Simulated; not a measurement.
Stretching the Al1–H2 bond in AlH5O2 (SMILES O.[OH][AlH2]) (multiplicity 1 held, fragments rigid). Energies count from the point at 1.584 Å.
Geometry at that point (charge 0, multiplicity 1):
```xyz
8

Al     0.63693    -0.33807    -0.21650
H      1.18158    -1.61422     0.54739
H      1.63709     0.67314    -0.92460
O     -0.97879    -0.43239    -0.86835
H     -1.40640    -1.25386    -1.10929
O     -0.12701     0.91550     1.16271
H     -1.04336     0.90074     0.82910
H      0.19749     1.82425     1.11703
```

Restricted levels (R-, RO-) in cc, def2 and unpolarised 6-31G sets keep to the state of the molecule at rest. Active spaces are followed from a long bond inwards. Levels need not reach the same state.

Correlated levels freeze the cores.

Programs: an electronic-structure code (Gaussian orbitals). Values without a source in brackets are computed.

R-PBE/cc-pV(T+d)Z gives 4.552 eV for the energy at R = 5.068 Å.

Task: How do the other levels lie against it? Give each less PBE: R-r2SCAN/cc-pV(T+d)Z, R-wB97X-V/cc-pV(T+d)Z, R-MP2/cc-pV(T+d)Z, R-CCSD(T)/cc-pV(T+d)Z, SC-NEVPT2 on CASSCF(2,2)/cc-pV(T+d)Z, FIC-MRCISD+Q on CASSCF(2,2)/cc-pV(T+d)Z.

Result: R-r2SCAN/cc-pV(T+d)Z 0.379; R-wB97X-V/cc-pV(T+d)Z 1.505; R-MP2/cc-pV(T+d)Z 0.859; R-CCSD(T)/cc-pV(T+d)Z -1.228; SC-NEVPT2 on CASSCF(2,2)/cc-pV(T+d)Z -0.786; FIC-MRCISD+Q on CASSCF(2,2)/cc-pV(T+d)Z -0.588 eV. 3 of 6 lie above PBE; the widest gap is to R-wB97X-V/cc-pV(T+d)Z. With the bond this far broken, coupled cluster on a closed-shell reference breaks down: that R-CCSD(T) falls below both multireference levels is a failure of the method, and its value is not the bond's true energy.

Doubts at one or more of the structures used: a restricted determinant that unrestricted orbitals would lower (R-PBE/cc-pV(T+d)Z, R-r2SCAN/cc-pV(T+d)Z, R-wB97X-V/cc-pV(T+d)Z, R-MP2/cc-pV(T+d)Z, R-CCSD(T)/cc-pV(T+d)Z); other coupled-cluster roots lie near (R-CCSD(T)/cc-pV(T+d)Z); T1 above 0.05 (R-CCSD(T)/cc-pV(T+d)Z).

The program is a code for electronic structure.
